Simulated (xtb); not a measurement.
C$_{5}$H$_{8}$O, charge -1, doublet, at a GFN2-xTB geometry (a state made from the parent by changing its charge; the spin is typed, not shown lowest), atoms displaced at random by about 0.06 Å a coordinate; GFN2-xTB (xtb).

A correct input:

The xtb input:
```
$ xtb mol.xyz --gfn 2 --chrg -1 --uhf 1 --ohess --json

# file mol.xyz
14

O      0.86597351     1.88992669    -0.66394688
C      0.34242887     0.85149143     0.01627544
C      1.07346217    -0.55575212     0.19231345
C      0.09616470    -1.43407148    -0.09570646
C     -1.16379729    -0.82348060     0.55695658
C     -1.04392320     0.51043703    -0.05424704
H      1.82734392    -0.49637664    -0.70430825
H      1.54607525    -0.54169841     1.13213553
H      0.32690578    -2.51112593     0.52067873
H     -0.27973128    -1.81087656    -1.01461840
H     -1.20508612    -0.84017098     1.53381566
H     -2.15591880    -1.37248692     0.26774008
H     -1.54353535     0.53371077    -1.01883816
H     -1.75003446     1.31307650     0.70346017
```

It converges to -18.96770 Eh.

Edit:
```diff
-$ xtb mol.xyz --gfn 2 --chrg -1 --uhf 1 --ohess --json
+$ xtb mol.xyz --gfn 3 --chrg -1 --uhf 1 --ohess --json
```

Question: What does the program do after this edit?

Answer: --gfn 3 names no method. The program accepts it and gives the same energy as the correct input, -18.96770 Eh, so here the slip does no harm.

Edit:
```diff
-$ xtb mol.xyz --gfn 2 --chrg -1 --uhf 1 --ohess --json
+$ xtb mol.xyz --gfn 2 --chrg -1 --uhf 1 --ohess --solvent --json
```

Question: What does the program do after this edit?

Answer: An option is misspelt. The program ignores the option; the run is otherwise unchanged.

Edit:
```diff
-$ xtb mol.xyz --gfn 2 --chrg -1 --uhf 1 --ohess --json
+$ xtb mol.xyz --gfn 2 --chrg -1 --uhf 1 --hess --json
```

Question: What does the program do after this edit?

Answer: --hess was run on a geometry that wasn't optimised. The run ends without an error, but with the wrong result: -18.88245 Eh against -18.96770 Eh for the correct input (53.50 kcal/mol). Signs: gap 3.81 eV in place of 6.85 eV; gradient norm 0.322 Eh/bohr in place of 0.001 Eh/bohr.
